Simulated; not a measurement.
C2H8OSi2, SMILES `COC1[SiH2][SiH2]1`, relaxed with RKS PBE0-D4/def2-TZVP from a PBE-D4/def2-SVP geometry. The force threshold is 0.005 eV/Å; the program also tests the step.

Total charge 0; spin multiplicity 1.

Start:

```xyz
13

C    -0.637    1.118   -1.669
O    -0.327   -0.196   -1.262
C    -0.418   -0.379    0.122
Si    0.862    0.368    1.398
Si    0.479   -1.848    0.979
H    -1.694    1.393   -1.437
H     0.025    1.868   -1.169
H    -0.485    1.176   -2.765
H    -1.451   -0.251    0.536
H     0.343    1.178    2.550
H     2.140    0.895    0.811
H    -0.361   -2.808    1.770
H     1.524   -2.512    0.135
```

```tsv
step	energy (eV)	largest force (eV/Å)	largest move (Å)
1	-19995.4667	0.502	0.000
2	-19995.5130	0.170	0.031
3	-19995.5185	0.041	0.017
4	-19995.5187	0.018	0.006
5	-19995.5190	0.031	0.018
6	-19995.5192	0.031	0.013
7	-19995.5192	0.020	0.014
8	-19995.5193	0.011	0.003
9 (rejected)	-19995.5193	0.007	0.004
10	-19995.5193	0.003	0.002
```

End:

```xyz
13

C    -0.643    1.122   -1.652
O    -0.309   -0.187   -1.270
C    -0.380   -0.376    0.108
Si    0.857    0.356    1.388
Si    0.470   -1.835    0.973
H    -1.676    1.370   -1.375
H     0.028    1.855   -1.181
H    -0.539    1.182   -2.736
H    -1.398   -0.262    0.515
H     0.319    1.192    2.488
H     2.132    0.867    0.830
H    -0.389   -2.777    1.730
H     1.527   -2.508    0.182
```

It took 33 s on 4 threads of a server CPU on a shared host, with 0.6 GiB of host memory at the peak.

Hardware for the timed run behind this: 4 threads of Intel Xeon 6975P-C. The machine was shared, and the program was a development build.
